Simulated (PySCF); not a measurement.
# A small calculation by hand: oscillator strength and radiative lifetime

C₄H₈BN, SMILES CB1C=N[C@H]1C.

The structure is a stationary point at PBE0-D3(BJ)/def2-SVP. The structure was generated by enumeration; whether it is a known compound was not checked.

TDA-ωB97X/def2-SVPD (PySCF) puts the first singlet state with f over 0.02 at 5.88 eV (vertical), with the transition dipole (-0.327, 0.278, -0.024) in atomic units.

Find the oscillator strength, the wavelength and the radiative lifetime that this transition would have in vacuum if emission retraced absorption.


|μ|² = 0.1848 au, so |μ| = 1.09 D. ΔE = 5.88/27.211 = 0.2161 hartree. f = (2/3) ΔE |μ|² = 0.027 (the program prints 0.027).
λ = 1239.84/5.88 = 211 nm; ν = 47425 cm⁻¹.
Einstein's coefficient A = 0.6670 ν² f s⁻¹ (ν in cm⁻¹) = 4.0e7 s⁻¹, so τ = 1/A = 25 ns. This state is S2; the lower singlet has f = 0.011. The figure is the radiative limit of this one transition; relaxation, internal conversion, crossing to triplets and a medium change what is measured.
